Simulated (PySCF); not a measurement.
ClOTi (SMILES [O]=[Ti][Cl]), doublet, geometry from GFN2-xTB (such geometries of metal compounds can be far from the true shape) (the multiplicity is a formal guess); PBE0/def2-SVP, IEF-PCM(tetrahydrofuran) run with PySCF.

The PySCF input:
```python
from pyscf import gto, scf, dft, solvent

mol = gto.M(
    atom='''
Ti    0.47266445   -0.03979828    0.51269120
Cl   -0.64605131    0.76544092   -1.13803887
O     0.07303181   -1.51711666    1.00843178
''',
    basis='def2-svp',
    spin=1,
    verbose=4,
)

mf = dft.UKS(mol)
mf.xc = 'pbe0'
mf = mf.PCM()
mf.with_solvent.method = 'IEF-PCM'
mf.with_solvent.eps = 7.4257
mf.kernel()
```

The log (banner, timings and long lists left out):

```
PySCF version 2.14.0

[INPUT] verbose = 4
[INPUT] num. atoms = 3
[INPUT] num. electrons = 47
[INPUT] charge = 0
[INPUT] spin (= nelec alpha-beta = 2S) = 1
[INPUT] symmetry False subgroup None
[INPUT] Mole.unit = angstrom
[INPUT] Symbol           X                Y                Z      unit          X                Y                Z       unit  Magmom
[INPUT]  1 Ti     0.472664450000  -0.039798280000   0.512691200000 AA    0.893206359318  -0.075207849429   0.968845954475 Bohr   0.0
[INPUT]  2 Cl    -0.646051310000   0.765440920000  -1.138038870000 AA   -1.220860038316   1.446473703335  -2.150581783410 Bohr   0.0
[INPUT]  3 O      0.073031810000  -1.517116660000   1.008431780000 AA    0.138010119281  -2.866934986415   1.905659879508 Bohr   0.0

nuclear repulsion = 172.310347144769
number of shells = 25
number of NR pGTOs = 133
number of NR cGTOs = 63
basis = def2-svp
ecp = {}

******** <class 'pyscf.solvent._attach_solvent.PCMUKS'> ********
method = PCMUKS
initial guess = minao
damping factor = 0
level_shift factor = 0
DIIS = <class 'pyscf.scf.diis.CDIIS'>
diis_start_cycle = 1
diis_space = 8
diis_damp = 0
SCF conv_tol = 1e-09
SCF conv_tol_grad = None
SCF max_cycles = 50
direct_scf = True
direct_scf_tol = 1e-13
number electrons alpha = 24  beta = 23
XC library pyscf.dft.libxc version 7.1.2
    S. Lehtola, C. Steigemann, M. J. T. Oliveira, and M. A. L. Marques,  SoftwareX 7, 1–5 (2018)
XC functionals = pbe0
    C. Adamo and V. Barone,  J. Chem. Phys. 110, 6158 (1999)
    M. Ernzerhof and G. E. Scuseria,  J. Chem. Phys. 110, 5029 (1999)
radial grids:
    Treutler-Ahlrichs [JCP 102, 346 (1995); DOI:10.1063/1.469408] (M4) radial grids

becke partition: Becke, JCP 88, 2547 (1988); DOI:10.1063/1.454033
pruning grids: <function nwchem_prune>
grids dens level: 3
symmetrized grids: False
atomic radii adjust function: <function treutler_atomic_radii_adjust>
small_rho_cutoff = 0
******** <class 'pyscf.solvent.pcm.PCM'> (In testing) ********

WARN: PCM is an experimental feature. It is still in testing.
Features and APIs may be changed in the future.

lebedev_order = 29 (302 grids per sphere)
eps = 7.4257
frozen = False
Set gradient conv threshold to 3.16228e-05
tot grids = 53872
PCM E_diel = -0.00100747350234774
Solvent Energy = -0.00100747350234774
init E= -1384.10560986034

PCM E_diel = -0.0569928233417024
Solvent Energy = -0.0569928233417024
cycle= 1 E= -1383.85717271073  delta_E= 0.248  |g|= 0.877  |ddm|= 1.74
PCM E_diel = -0.513196009310428
Solvent Energy = -0.513196009310428
cycle= 2 E= -1372.93794402668  delta_E= 10.9  |g|= 4.63  |ddm|= 2.85
PCM E_diel = -0.0123774457607307
Solvent Energy = -0.0123774457607307
cycle= 3 E= -1383.8824881507  delta_E= -10.9  |g|= 0.958  |ddm|= 2.39
PCM E_diel = -0.0107456910827321
Solvent Energy = -0.0107456910827321
cycle= 4 E= -1384.18570669767  delta_E= -0.303  |g|= 0.31  |ddm|= 0.524
PCM E_diel = -0.0154433023190597
Solvent Energy = -0.0154433023190597
cycle= 5 E= -1384.2150026857  delta_E= -0.0293  |g|= 0.218  |ddm|= 0.219
PCM E_diel = -0.0219931288591214
Solvent Energy = -0.0219931288591214
cycle= 6 E= -1384.23615997614  delta_E= -0.0212  |g|= 0.0319  |ddm|= 0.182
PCM E_diel = -0.0229579821640056
Solvent Energy = -0.0229579821640056
cycle= 7 E= -1384.23747011851  delta_E= -0.00131  |g|= 0.0187  |ddm|= 0.0854
PCM E_diel = -0.0243466588979769
Solvent Energy = -0.0243466588979769
cycle= 8 E= -1384.23855668668  delta_E= -0.00109  |g|= 0.00727  |ddm|= 0.102
PCM E_diel = -0.0246813186832788
Solvent Energy = -0.0246813186832788
cycle= 9 E= -1384.23901258073  delta_E= -0.000456  |g|= 0.0045  |ddm|= 0.0888
PCM E_diel = -0.0250142984855571
Solvent Energy = -0.0250142984855571
cycle= 10 E= -1384.23911670147  delta_E= -0.000104  |g|= 0.00135  |ddm|= 0.0518
PCM E_diel = -0.0250286476292548
Solvent Energy = -0.0250286476292548
cycle= 11 E= -1384.23912448382  delta_E= -7.78e-06  |g|= 0.000596  |ddm|= 0.0115
PCM E_diel = -0.0250415671319482
Solvent Energy = -0.0250415671319482
cycle= 12 E= -1384.23912519312  delta_E= -7.09e-07  |g|= 0.000169  |ddm|= 0.00408
PCM E_diel = -0.0250407280056743
Solvent Energy = -0.0250407280056743
cycle= 13 E= -1384.23912526894  delta_E= -7.58e-08  |g|= 6.85e-05  |ddm|= 0.000758
PCM E_diel = -0.025042408397126
Solvent Energy = -0.025042408397126
cycle= 14 E= -1384.23912528564  delta_E= -1.67e-08  |g|= 3.76e-05  |ddm|= 0.000381
PCM E_diel = -0.0250400517232459
Solvent Energy = -0.0250400517232459
cycle= 15 E= -1384.23912528805  delta_E= -2.41e-09  |g|= 1.69e-05  |ddm|= 0.000209
PCM E_diel = -0.0250413395976253
Solvent Energy = -0.0250413395976253
cycle= 16 E= -1384.23912528869  delta_E= -6.42e-10  |g|= 8.9e-06  |ddm|= 8.22e-05
PCM E_diel = -0.0250401166584031
Solvent Energy = -0.0250401166584031
Extra cycle  E= -1384.23912528846  delta_E= 2.36e-10  |g|= 2.66e-05  |ddm|= 2.47e-05
converged SCF energy = -1384.23912528846  <S^2> = 0.75716304  2S+1 = 2.0071503
```
